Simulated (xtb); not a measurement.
hydrogen selenide (H₂Se), singlet, from a rough starting geometry.

xtb was given this input:
```
$ xtb mol.xyz --gfn 2 --opt vtight --json

# file mol.xyz
3

Se    -0.01545203     0.62362797    -0.01237002
H     -0.99106804    -0.37989784     0.00574088
H      1.01175812    -0.29626869     0.01773514
```

### Question
Predict the HOMO-LUMO gap from GFN2-xTB in xtb.

### Answer
4.37 eV

### Question
Estimate the dipole moment that GFN2-xTB returns for this input.

### Answer
1.50 D

### Question
Estimate the total energy at the end of the optimisation that GFN2-xTB returns for this input.

### Answer
-4.179394 Ha
